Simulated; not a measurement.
Reactions of trimethyl borate (`COB(OC)OC`).

Computed with an electronic-structure code on PBE0-D4/def2-TZVP structures; ΔE is electronic, products minus reactants. CCSD(T)/CBS is the MP2 limit (def2-TZVPP, def2-QZVPP) plus CCSD(T) − MP2 in def2-TZVPP, frozen cores. This one scheme is used for every species. Functionals use def2-TZVPP. Triplets are unrestricted, without spin–orbit coupling. For As, Br outer-core shells are correlated without core-valence functions, which leaves a few kJ/mol of doubt a bond. Scalar relativity is left out up to krypton. Each species was taken in one conformer, which may not be the lowest.

```csv
reaction,r2SCAN-D4 (eV),ωB97M-V (eV),B2PLYP (eV),CCSD(T)/CBS(def2) (eV)
`COB(OC)OC` → `[CH2]` (triplet) + `COB(O)OC`,3.74,4.00,3.88,3.95
`COB(OC)OC` + `[OH][Al]([Cl])[Cl]` → `C[O][Al]([Cl])[Cl]` + `COB(O)OC`,0.05,0.05,0.04,0.06
`COB(OC)OC` + H–F → `COB(F)OC` + CH₃OH,-0.18,-0.16,-0.19,-0.10
`COB(OC)OC` + CH₄ → `COB(C)OC` + CH₃OH,1.33,1.31,1.34,1.29
`COB(OC)OC` + HBr → `COB(Br)OC` + CH₃OH,0.50,0.51,0.51,0.47
`COB(OC)OC` + `FC1N[SiH2]1` → `CN1[SiH2]C1F` + `COB(O)OC`,-0.32,-0.31,-0.33,-0.33
`COB(OC)OC` + NH₃ → `COB(N)OC` + CH₃OH,0.39,0.39,0.39,0.40
`COB(OC)OC` + `[SiH3]C[AsH2]` → `C[AsH]C[SiH3]` + `COB(O)OC`,-0.68,-0.67,-0.68,-0.72
`COB(OC)OC` + HCl → `COB(Cl)OC` + CH₃OH,0.39,0.41,0.41,0.41
`COB(OC)OC` + H₂S → `COB(S)OC` + CH₃OH,0.64,0.68,0.68,0.66
```

Largest T1 diagnostic: 0.013, for `FC1N[SiH2]1`.

Wall times of runs on species here (2 to 16 atoms): PBE0-D4/def2-TZVPP single point (22 runs), 0.15 to 6.5 s each on 2 to 8 threads, plus one NVIDIA H100 GPU for 4 of the runs; PBE0-D4/def2-TZVP vibrational analysis (19 runs), 1.2 s to 3.7 min each on 2 to 8 threads, plus one NVIDIA H100 GPU for 2 of the runs. They ran on various AMD EPYC, Arm Neoverse and Intel Xeon processors (where recorded). Some hosts and some GPUs were shared, and the program was a development build.
